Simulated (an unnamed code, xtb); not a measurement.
Two isomers of C3H6FIn

We compare I, `C[C@H](F)[CH2][In]`, a singlet, with II, `C[C](C)(F)[In]`, a singlet. Both are isolated molecules in the gas phase, relaxed with PBE0-D3(BJ)/def2-SVP; the shapes shown needn't be the lowest conformers.

I (Å):

```json
{"atom": "C", "x (Å)": "-1.2580", "y (Å)": "-0.4316", "z (Å)": "-0.0327"}
{"atom": "C", "x (Å)": "0.0825", "y (Å)": "0.2304", "z (Å)": "0.1631"}
{"atom": "C", "x (Å)": "0.5928", "y (Å)": "1.0521", "z (Å)": "-0.9774"}
{"atom": "F", "x (Å)": "-0.0805", "y (Å)": "1.1014", "z (Å)": "1.3182"}
{"atom": "In", "x (Å)": "0.8284", "y (Å)": "3.1543", "z (Å)": "-0.0124"}
{"atom": "H", "x (Å)": "-2.0069", "y (Å)": "0.3091", "z (Å)": "-0.3538"}
{"atom": "H", "x (Å)": "-1.6106", "y (Å)": "-0.9052", "z (Å)": "0.8953"}
{"atom": "H", "x (Å)": "-1.1826", "y (Å)": "-1.2014", "z (Å)": "-0.8148"}
{"atom": "H", "x (Å)": "0.8266", "y (Å)": "-0.5039", "z (Å)": "0.5127"}
{"atom": "H", "x (Å)": "1.5586", "y (Å)": "0.6957", "z (Å)": "-1.3680"}
{"atom": "H", "x (Å)": "-0.1206", "y (Å)": "1.1066", "z (Å)": "-1.8167"}
```

II (Å):

```json
{"atom": "C", "x (Å)": "-0.9179", "y (Å)": "-0.9348", "z (Å)": "1.3673"}
{"atom": "C", "x (Å)": "0.3941", "y (Å)": "-0.5883", "z (Å)": "0.7159"}
{"atom": "C", "x (Å)": "0.7105", "y (Å)": "-1.4497", "z (Å)": "-0.4773"}
{"atom": "F", "x (Å)": "1.4229", "y (Å)": "-0.8444", "z (Å)": "1.6957"}
{"atom": "In", "x (Å)": "1.0537", "y (Å)": "1.6224", "z (Å)": "0.6812"}
{"atom": "H", "x (Å)": "-1.7495", "y (Å)": "-0.7500", "z (Å)": "0.6690"}
{"atom": "H", "x (Å)": "-1.1024", "y (Å)": "-0.3347", "z (Å)": "2.2734"}
{"atom": "H", "x (Å)": "-0.9537", "y (Å)": "-2.0012", "z (Å)": "1.6646"}
{"atom": "H", "x (Å)": "-0.0379", "y (Å)": "-1.2911", "z (Å)": "-1.2697"}
{"atom": "H", "x (Å)": "1.7015", "y (Å)": "-1.2212", "z (Å)": "-0.9026"}
{"atom": "H", "x (Å)": "0.7044", "y (Å)": "-2.5255", "z (Å)": "-0.2136"}
```

Q: Estimate E(II) − E(I) at the level CCSD(T)/def2-SVP + ΔMP2/def2-TZVPP.

A: Calculated at CCSD(T)/def2-SVP + ΔMP2/def2-TZVPP: E(II) − E(I) = +6.9 kcal/mol, so structure I lies lower.

How the difference moves with the method:

| level | geometry | E(II) − E(I) (kcal/mol) | departure from the last row (kcal/mol) | job, with rough time for the two |
| --- | --- | --- | --- | --- |
| PBE0-D3(BJ)/def2-SVP | PBE0-D3(BJ)/def2-SVP | +7.6 | +0.8 | optimisation, 4.1 min |
| HF/def2-SVP | PBE0-D3(BJ)/def2-SVP | +8.7 | +1.9 | part of the CCSD(T) run |
| MP2/def2-SVP | PBE0-D3(BJ)/def2-SVP | +8.0 | +1.2 | part of the CCSD(T) run |
| CCSD(T)/def2-SVP | PBE0-D3(BJ)/def2-SVP | +7.3 | +0.4 | single point |
| CCSD(T)/def2-SVP + ΔMP2/def2-TZVPP | PBE0-D3(BJ)/def2-SVP | +6.9 |  | single point, 2.9 min |

As drawn, both hold the same kinds of bond in the same numbers. Structure I has 1 methyl group, II 2.

The levels shown agree on the order. The largest departure from CCSD(T)/def2-SVP + ΔMP2/def2-TZVPP is that of HF/def2-SVP, 1.9 kcal/mol. Levels run at GFN2-xTB geometries aren't shown. The last row adds to CCSD(T) the change of the MP2 difference between the two basis sets, here −0.4 kcal/mol.

With harmonic frequencies from PBE0-D3(BJ)/def2-SVP (ideal gas, rigid rotor, one conformer each, 1000 K, 1 atm): on the last row, ΔE + ΔZPE = +6.4 kcal/mol. A mode under 50 cm⁻¹ makes harmonic enthalpies and free energies unreliable, so none is given.

The correlated steps freeze 8 core orbitals; the filled d shell of In is correlated, in a basis made for valence electrons. Atoms past krypton carry core potentials in the def2 sets and no spin–orbit term is included. Programs: unnamed code; the last row on 2 threads of AMD EPYC (Zen 3) on a shared host.

Time and hardware: 14 timed runs behind this (inputs of 11 atoms) took 0.65 s to 11 min of wall time each (median 32 s), on 2 threads of AMD EPYC (Zen 3). The machines were shared, and the unnamed code was a development build.
